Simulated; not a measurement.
Program: an electronic-structure code. Geometries: PBE0-D4/def2-TZVP. ΔE: electronic, gas phase. CCSD(T)/CBS is the MP2 limit (def2-TZVPP, def2-QZVPP) plus CCSD(T) − MP2 in def2-TZVPP, frozen cores. This one scheme is used for every species. DFT in def2-TZVPP. Triplets are unrestricted, without spin–orbit coupling. One conformer a species, not always the lowest.

Consider the formal loss of a carbene: `[SiH3]OCCS` → `[CH2]` (triplet) + `[SiH3]OCS`.

`[SiH3]OCCS`:

Z-matrix (Å, degrees):
```
Si
O 1 1.645
H 1 1.480 2 106.4
H 1 1.489 2 110.8 3 120.1
H 1 1.490 2 110.7 3 -120.0
C 2 1.412 1 122.6 3 179.7
C 6 1.512 2 108.6 1 179.9
H 6 1.099 2 110.4 1 -59.8
H 6 1.097 2 111.0 1 59.4
S 7 1.806 6 112.6 2 -178.1
H 7 1.092 6 109.7 2 -60.9
H 7 1.091 6 110.7 2 57.6
H 10 1.343 7 96.9 6 -68.3
```

`[CH2]` (triplet):

Z-matrix (Å, degrees):
```
C
H 1 1.079
H 1 1.079 2 134.9
```

`[SiH3]OCS`:

Cartesian coordinates in Å:
```
Si -1.481 0.384 -0.632
O -0.234 0.363 0.447
C 1.030 -0.149 0.127
S 2.178 -0.027 1.505
H -2.636 0.970 0.083
H -1.796 -0.996 -1.094
H -1.131 1.204 -1.825
H 1.501 0.427 -0.678
H 0.960 -1.194 -0.192
H 1.608 -0.982 2.258
```

```csv
level,ΔE (kJ/mol)
r2SCAN0,415.2
MP2/def2-TZVPP,447.2
HF/def2-QZVPP,300.9
CCSD/CBS(def2),435.1
```

(1) What does CCSD(T)/CBS give? (Estimate.)

Largest T1 diagnostic among the species: 0.012.

Results:

(1) Computed: +445.6 kJ/mol. The listed levels differ from it by -30.4, 1.6, -144.7, -10.5 kJ/mol.

At CCSD(T), def2-SVP lies −14.9 kJ/mol from the extrapolated value and def2-TZVPP −11.3 kJ/mol. Leaving LDA and LC-ωPBE aside and taking each functional with its dispersion term where it has one, the values, not all of them listed here, spread over 37.5 kJ/mol, from r2SCAN0-D4 to ωB97X-V. LDA lies +74.0 kJ/mol from PBE without D4.

CCSD(T)/CBS has its own doubt, a few kJ/mol and more with outer-core shells, so smaller differences from it don't rank the levels.

Wall times of runs on species here (3 to 13 atoms): LC-wPBE/def2-TZVPP single point (3 runs), 0.55 to 4.1 s each; r2SCAN0-D4/def2-TZVPP single point (3 runs), 0.81 to 9 s each; PBE0-D4/def2-TZVP relaxation (3 runs), 2.4 to 37 s each; PBE0-D4/def2-TZVP vibrational analysis (3 runs), 1.9 s to 4.7 min each. They ran on 2 to 4 threads of AMD EPYC 7R13 or Intel Xeon Platinum 8581C (where recorded). Some hosts were shared, so the times are rough. The program was a development build.
